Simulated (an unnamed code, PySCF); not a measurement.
PySCF was given this input:
```python
from pyscf import gto, scf, dft

mol = gto.M(
    atom='''
C     2.74228400   -0.34274809    0.39469319
C     1.42094288    0.23889713   -0.09145925
N     1.38617330    1.37608805   -0.59202914
N     0.36891448   -0.63959916    0.04165375
C    -1.01527773   -0.18061702    0.00783513
C    -1.18264190    0.73816007   -1.19637824
C    -1.35058931    0.57847436    1.29951791
C    -1.90455810   -1.41992406   -0.12405630
H     2.69489381   -0.49942027    1.47126729
H     3.55140223    0.34454793    0.16733843
H     2.91918510   -1.29278391   -0.10538519
H     0.53398216   -1.42442836    0.65574547
H    -2.11792224    1.28705894   -1.15101109
H    -0.33568887    1.44948106   -1.17643746
H    -1.12621123    0.17753153   -2.12563161
H    -2.39013501    0.89463855    1.29794974
H    -0.71721908    1.45918993    1.37953714
H    -1.18269689   -0.05333864    2.17055945
H    -1.61676228   -1.99714300   -0.99938795
H    -2.94349323   -1.12052661   -0.22936580
H    -1.81590816   -2.05368365    0.75653466
''',
    basis='sto-3g',
    spin=1,
    verbose=4,
)

mf = dft.UKS(mol)
mf.xc = 'pbe'
mf.grids.atom_grid = (99, 590)
mf.grids.prune = None
mf.kernel()
```

**Question.** Convert this to an input for the unnamed code.

**Answer.** Several could match; the one computed here: 
Unnamed-code input:
```yaml
crystal:
  periodic: [false, false, false]
  atoms:
    - {symbol: C, position_ang: [2.74228400, -0.34274809, 0.39469319]}
    - {symbol: C, position_ang: [1.42094288, 0.23889713, -0.09145925]}
    - {symbol: N, position_ang: [1.38617330, 1.37608805, -0.59202914]}
    - {symbol: N, position_ang: [0.36891448, -0.63959916, 0.04165375]}
    - {symbol: C, position_ang: [-1.01527773, -0.18061702, 0.00783513]}
    - {symbol: C, position_ang: [-1.18264190, 0.73816007, -1.19637824]}
    - {symbol: C, position_ang: [-1.35058931, 0.57847436, 1.29951791]}
    - {symbol: C, position_ang: [-1.90455810, -1.41992406, -0.12405630]}
    - {symbol: H, position_ang: [2.69489381, -0.49942027, 1.47126729]}
    - {symbol: H, position_ang: [3.55140223, 0.34454793, 0.16733843]}
    - {symbol: H, position_ang: [2.91918510, -1.29278391, -0.10538519]}
    - {symbol: H, position_ang: [0.53398216, -1.42442836, 0.65574547]}
    - {symbol: H, position_ang: [-2.11792224, 1.28705894, -1.15101109]}
    - {symbol: H, position_ang: [-0.33568887, 1.44948106, -1.17643746]}
    - {symbol: H, position_ang: [-1.12621123, 0.17753153, -2.12563161]}
    - {symbol: H, position_ang: [-2.39013501, 0.89463855, 1.29794974]}
    - {symbol: H, position_ang: [-0.71721908, 1.45918993, 1.37953714]}
    - {symbol: H, position_ang: [-1.18269689, -0.05333864, 2.17055945]}
    - {symbol: H, position_ang: [-1.61676228, -1.99714300, -0.99938795]}
    - {symbol: H, position_ang: [-2.94349323, -1.12052661, -0.22936580]}
    - {symbol: H, position_ang: [-1.81590816, -2.05368365, 0.75653466]}
basis:
  gaussian:
    orbitals: STO-3G
hamiltonian:
  xc: pbe
magnetization: {spin_polarized: true, initial_magnetization: 1}
accuracy: high
```

Both were run: PySCF gave -341.174026 Eh and the unnamed code -341.174029 Eh, 0.003 mEh apart.
